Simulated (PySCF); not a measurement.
Geometry:
```tsv
atom	x (Å)	y (Å)	z (Å)
Br1	-3.128	1.056	1.590
B2	-2.408	0.381	-0.048
C3	-0.887	0.396	-0.344
C4	-0.221	-1.011	-0.131
C5	1.032	-0.284	0.390
C6	0.186	0.984	0.596
H7	-3.206	-0.124	-0.800
H8	-0.717	0.702	-1.391
H9	-0.123	-1.658	-1.015
H10	-0.718	-1.587	0.666
H11	1.774	-0.150	-0.413
H12	1.542	-0.714	1.265
H13	0.631	1.948	0.308
H14	-0.191	1.073	1.626
```

How the numbers were obtained: geometry: PBE0-D3(BJ)/def2-SVP, shielding tensors at PBE0/pcSseg-1 (GIAO), in PySCF (averaged over atoms made equivalent by symmetry, fast rotation or ring inversion, a single conformation, in vacuum, relativity neglected).

References, each an isolated molecule treated in the same way: 13C (σref 184.41), 1H (σref 31.27) vs TMS; 79Br (σref 2584.45) vs HBr; 11B (σref 100.73) against BF3·OEt2.

```
  atoms  nucleus  count  Hirshfeld charge  δ (ppm)
    Br1     79Br      1             -0.05        ?
     C3      13C      1             -0.10     37.5
H10/H14       1H      2              0.03     2.21
    H12       1H      1              0.04     1.74
     B2      11B      1              0.14        ?
    H11       1H      1              0.04        ?
     H7       1H      1             -0.06     7.28
  C4/C6      13C      2             -0.07     24.9
 H9/H13       1H      2              0.04     1.84
     C5      13C      1             -0.07     22.3
     H8       1H      1              0.05     2.86
```

Complete the table.

Results:


- H11: 2.20 ppm, hydrogen on an sp3 CH2 in a ring
- Br1: 478 ppm, bromine bonded to B
- B2: 79.2 ppm, boron bonded to C, Br, H

Relativistic effects, spin–orbit coupling among them, are left out; they matter for Br and for the light atoms bonded to it. Hydrogens on boron are broadened and split by 11B (spin 3/2, 80 %) and 10B (spin 3). A carbon bonded to boron is broadened by the quadrupolar boron nucleus and is often missing from a measured spectrum. Shifts are as computed. Against solution values, carbons near 30 ppm lie about +2 ppm off and those near 130 ppm about +5 ppm. Of 1309 compounds with measured shifts, 239 miss one by over three times the rms of a fit or turn the order of signals round; such compounds aren't used in these exercises.

Run time: the PBE0/pcSseg-1 NMR shielding run behind this (14 atoms in its input) took 18 s on one thread of Arm Neoverse V1, with a peak memory of 0.93 GiB. The host was shared with other jobs, which can slow a run.
